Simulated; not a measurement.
The numbers below are computed, except where a source is named.
Species: Ho V. Configuration: [Xe] 4f9.

Level of theory: Dirac Kohn-Sham, PBE, spin-unpolarised, spherical densities, point nucleus; open shells fill j = l - 1/2 first (a radial shooting solver on a logarithmic mesh with Libxc functionals).

Energy parts (eV):
part                      energy
total                 -343551.18
kinetic                378113.98
electron-nucleus      -845318.06
Hartree                130997.73
exchange-correlation    -7344.83

Orbitals (lengths in bohr, moments of r in powers of bohr; <r^-3> diverges for s and p1/2):
orbital	occ.	eigenvalue (eV)	<r^2>	<r^4>	<r^-3>	<r>
1s1/2	2	-55490.20	0.0005880	9.252e-07	-	0.02074
2s1/2	2	-9321.814	0.009109	0.0001441	-	0.08753
2p1/2	2	-8873.849	0.006582	0.00008845	-	0.07291
2p3/2	4	-8016.980	0.007805	0.0001195	11580	0.08007
3s1/2	2	-2125.686	0.06029	0.005497	-	0.2294
3p1/2	2	-1929.907	0.05589	0.004951	-	0.2192
3p3/2	4	-1750.976	0.06279	0.006197	2508	0.2327
3d3/2	4	-1415.650	0.04963	0.004389	425.5	0.2054
3d5/2	6	-1376.576	0.05154	0.004703	373.6	0.2096
4s1/2	2	-464.0132	0.3026	0.1331	-	0.5176
4p1/2	2	-386.2106	0.3162	0.1494	-	0.5270
4p3/2	4	-345.7893	0.3536	0.1869	567.7	0.5575
4d3/2	4	-217.6563	0.3981	0.2569	82.72	0.5858
4d5/2	6	-210.2678	0.4126	0.2760	71.48	0.5965
4f5/2	6	-56.0424	0.6932	1.145	11.32	0.7402
4f7/2	3	-54.9262	0.7116	1.211	10.89	0.7496
5s1/2	2	-97.0661	1.682	4.113	-	1.225
5p1/2	2	-74.6207	2.044	6.234	-	1.347
5p3/2	4	-68.5868	2.300	7.878	84.19	1.429

The highest occupied level is 4f7/2 at -54.926 eV. The density falls to 0.001 e/bohr^3 at r = 3.01 bohr.

Timing: the calculation behind this took 0.15 s on one thread (processor not recorded).
